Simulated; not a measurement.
Gas-phase electronic energies from the program, PBE0-D4/def2-TZVP geometries. CCSD(T)/CBS adds triple-zeta CCSD(T) − MP2 to the extrapolated MP2 energy (def2 sets, frozen cores). This one scheme is used for every species. Functionals use def2-TZVPP. B3LYP here is the variant with VWN-RPA as its local correlation; programs differ in this. HSE06 is defined as in plane-wave codes. For Ge outer-core shells are correlated without core-valence functions, which leaves a few kJ/mol of doubt a bond. Scalar relativity is left out up to krypton. Each species was taken in one conformer, which may not be the lowest.

Reaction (ligand exchange at a Ge–N bond): `CC[N](CC)[Ge]([F])([F])[F]` + CH₃OH → `C[O][Ge]([F])([F])[F]` + diethylamine

`CC[N](CC)[Ge]([F])([F])[F]`:

Z-matrix (Å, degrees):
```
C
C 1 1.519
H 1 1.093 2 110.9
H 1 1.092 2 111.9 3 -120.8
H 1 1.093 2 110.2 3 119.4
N 2 1.458 1 114.9 3 61.7
H 2 1.097 1 110.0 3 -177.5
H 2 1.092 1 109.6 3 -60.8
C 6 1.455 2 116.1 1 70.7
Ge 6 1.782 2 118.9 1 -86.3
C 9 1.514 6 112.8 2 172.4
H 9 1.097 6 107.1 2 51.9
H 9 1.098 6 111.3 2 -64.3
F 10 1.710 6 114.5 2 -131.6
F 10 1.711 6 109.2 2 -13.0
F 10 1.717 6 116.5 2 107.6
H 11 1.091 9 110.0 6 -177.5
H 11 1.095 9 111.7 6 64.2
H 11 1.092 9 111.4 6 -57.3
```

CH₃OH:

```xyz
6

C    -0.249   -0.009   -0.254
O     0.910    0.438    0.410
H    -0.362    0.606   -1.148
H    -1.153    0.110    0.357
H    -0.174   -1.057   -0.568
H     1.029   -0.088    1.203
```

`C[O][Ge]([F])([F])[F]`:

Z-matrix (Å, degrees):
```
C
O 1 1.425
H 1 1.093 2 111.4
H 1 1.093 2 111.4 3 -122.6
H 1 1.090 2 106.6 3 118.7
Ge 2 1.724 1 120.5 3 61.8
F 6 1.696 2 108.7 1 179.4
F 6 1.705 2 112.6 1 -60.6
F 6 1.705 2 112.5 1 59.3
```

`CCNCC`:

Z-matrix (Å, degrees):
```
C
C 1 1.524
H 1 1.094 2 110.9
H 1 1.093 2 110.7 3 -119.5
H 1 1.092 2 111.9 3 120.5
N 2 1.449 1 116.5 3 -58.6
H 2 1.096 1 109.4 3 179.3
H 2 1.095 1 109.2 3 63.6
C 6 1.448 2 115.4 1 -63.7
H 6 1.014 2 110.1 1 61.3
C 9 1.514 6 110.7 2 -176.5
H 9 1.096 6 107.4 2 -56.8
H 9 1.103 6 113.6 2 60.3
H 11 1.092 9 110.6 6 57.4
H 11 1.092 9 111.0 6 178.3
H 11 1.094 9 110.9 6 -62.2
```

```tsv
level	ΔE (kJ/mol)	difference from CCSD(T)/CBS
LDA (SPW92)	3.7	4.7
PBE-D4	-2.6	-1.6
B3LYP-D4	-3.9	-2.9
HSE06-D4	-2.9	-1.9
PBE-QIDH	-7.0	-6.0
revPBE	-18.3	-17.3
r2SCAN	-9.9	-8.9
PBE0	-10.4	-9.4
r2SCAN0	-9.2	-8.2
CCSD/def2-TZVPP	-7.6	-6.6
CCSD(T)/CBS	-1.0	0
```

Largest T1 diagnostic among the species: 0.012.

The D4 term adds +13.8 kJ/mol with B3LYP and +8.0 kJ/mol with PBE0; it sums over pairs of atoms, weighted by their polarisabilities, and B3LYP, whose exchange is more repulsive, gets the larger term. From BLYP to BHLYP (50 % exact exchange), in def2-TZVPP and without D4, ΔE moves by +3.9 kJ/mol.

CCSD(T)/CBS has its own doubt, a few kJ/mol and more with outer-core shells, so smaller differences from it don't rank the levels.

Wall times of runs on species here (6 to 19 atoms): PBE0-D4/def2-TZVPP single point (4 runs), 1.2 to 24 s each on 2 to 4 threads, plus one NVIDIA H100 GPU for one of the runs; PBE-D4/def2-TZVPP single point (4 runs), 1.4 to 17 s each on 2 to 4 threads, plus one NVIDIA H100 GPU for one of the runs; B3LYP-D4/def2-TZVPP single point (4 runs), 1.6 to 26 s each on 2 to 4 threads, plus one NVIDIA H100 GPU for one of the runs; PBE0-D4/def2-TZVP relaxation (4 runs), 6 s to 2.1 min each on 2 to 4 threads, plus one NVIDIA H100 GPU for 2 of the runs; CCSD(T)/def2-TZVPP single point (4 runs), 6.5 s to 18 min each on 2 to 4 threads, plus one NVIDIA H100 GPU for 2 of the runs; PBE0-D4/def2-TZVP vibrational analysis (2 runs), 29 s to 4 min each on 2 to 4 threads. They ran on AMD EPYC 7R13 or Arm Neoverse V2 (where recorded). Some hosts and some GPUs were shared with other jobs. The program was a development build.
